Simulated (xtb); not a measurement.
Intended: C2F3O2, charge -1, singlet, at a GFN2-xTB geometry (a state made from the parent by changing its charge), GFN2-xTB (xtb 6.7.1).

xtb was given this input:
```
$ xtb mol.xyz --gfn 2 --chrg -1 --uhf 0 --json

# file mol.xyz
7

O     1.46064015   -1.26075785    0.19324123
C     1.11662273   -0.10515873    0.01193788
O     1.70559003    0.94756873   -0.16051919
C    -0.52725742    0.05945993   -0.00506733
F    -1.12424353   -0.41863818    1.11869787
F    -0.96678271    1.33724450   -0.11999282
F    -0.79233144   -0.24168461   -0.46735429
```

What the program printed (banner, timings and long lists left out):

```
   ID    Z sym.   atoms
    1    8 O      1, 3
    2    6 C      2, 4
    3    9 F      5-7

           -------------------------------------------------
          |                Calculation Setup                |
           -------------------------------------------------

           -------------------------------------------------
          |                 G F N 2 - x T B                 |
           -------------------------------------------------

          ...................................................
          :                      SETUP                      :
          :.................................................:
          :  # basis functions                  28          :
          :  # atomic orbitals                  28          :
          :  # shells                           14          :
          :  # electrons                        42          :
          :  max. iterations                   250          :
          :  Hamiltonian                  GFN2-xTB          :
          :  restarted?                      false          :
          :  GBSA solvation                  false          :
          :  PC potential                    false          :
          :  electronic temp.          300.0000000     K    :
          :  accuracy                    1.0000000          :
          :  -> integral cutoff          0.2500000E+02      :
          :  -> integral neglect         0.1000000E-07      :
          :  -> SCF convergence          0.1000000E-05 Eh   :
          :  -> wf. convergence          0.1000000E-03 e    :
          :  Broyden damping             0.4000000          :
          :  net charge                         -1          :
          :  unpaired electrons                  0          :
          ...................................................

 iter      E             dE          RMSdq      gap      omega  full diag
   1    -26.3165844 -0.263166E+02  0.856E+00    2.30       0.0  T
   2    -26.5890129 -0.272428E+00  0.469E+00    3.84       1.0  T
   3    -26.6040527 -0.150397E-01  0.273E+00    3.92       1.0  T
   4    -26.6047974 -0.744755E-03  0.926E-01    4.08       1.0  T
   5    -26.6057836 -0.986133E-03  0.249E-01    3.97       1.0  T
   6    -26.6058558 -0.722041E-04  0.502E-02    4.00       1.0  T
   7    -26.6058602 -0.445720E-05  0.239E-02    3.99       1.6  T
   8    -26.6058609 -0.678693E-06  0.241E-03    3.99      15.7  T
   9    -26.6058609 -0.125187E-07  0.108E-03    3.99      35.1  T
[...]
         :: total energy             -23.558392485608 Eh    ::
[...]
     1   8 O        0.856    -0.608    26.329     6.879
     2   6 C        2.854     0.230    23.191     7.893
     3   8 O        0.856    -0.579    25.607     6.785
     4   6 C        3.302     0.519    17.288     6.654
     5   9 F        1.456    -0.489    14.687     4.529
     6   9 F        1.465    -0.482    14.592     4.514
     7   9 F        2.328     0.410     6.492     3.011

 Mol. C6AA /au·bohr⁶  :        852.232118
 Mol. C8AA /au·bohr⁸  :      18334.904096
 Mol. α(0) /au        :         40.263873

Wiberg/Mayer (AO) data.
largest (>0.10) Wiberg bond orders for each atom

 ---------------------------------------------------------------------------
     #   Z sym  total        # sym  WBO       # sym  WBO       # sym  WBO
 ---------------------------------------------------------------------------
     1   8 O    1.839 --     2 C    1.511     3 O    0.240
     2   6 C    3.934 --     3 O    1.544     1 O    1.511     4 C    0.655
                             7 F    0.109
     3   8 O    1.859 --     2 C    1.544     1 O    0.240
     4   6 C    3.666 --     7 F    1.781     2 C    0.655     6 F    0.567
                             5 F    0.559
     5   9 F    0.797 --     4 C    0.559     7 F    0.126
     6   9 F    0.805 --     4 C    0.567     7 F    0.126
     7   9 F    2.158 --     4 C    1.781     5 F    0.126     6 F    0.126
                             2 C    0.109
 ---------------------------------------------------------------------------

Topologies differ in total number of bonds
Writing topology from bond orders to xtbtopo.mol

molecular dipole:
                 x           y           z       tot (Debye)
 q only:       -2.272      -0.593      -1.334
   full:       -2.404      -0.797      -1.629       7.653
molecular quadrupole (traceless):
                xx          xy          yy          xz          yz          zz
 q only:       -6.700       3.286      -1.577       3.763       3.153       8.277
  q+dip:       -5.388       3.182      -3.588       4.395       3.705       8.975
   full:       -6.424       3.272      -3.418       4.364       3.832       9.842

           -------------------------------------------------
          | TOTAL ENERGY              -23.558392485608 Eh   |
          | GRADIENT NORM              16.418600702664 Eh/α |
          | HOMO-LUMO GAP               3.992690181253 eV   |
           -------------------------------------------------

normal termination of xtb
```

Question: Diagnose this run.

Answer: Atom 7 was placed far too close to atom 4. The run ends without an error, but with the wrong result: -23.55839 Eh against -26.88003 Eh for the correct input (3.32 Eh). Signs: gap 3.99 eV in place of 5.30 eV; gradient norm 16.419 Eh/bohr in place of 0.000 Eh/bohr. Mend: move it back to a bonding distance.
```diff
-F    -0.79233144   -0.24168461   -0.46735429
+F     -1.11631080    -0.60975015    -1.03237168
```
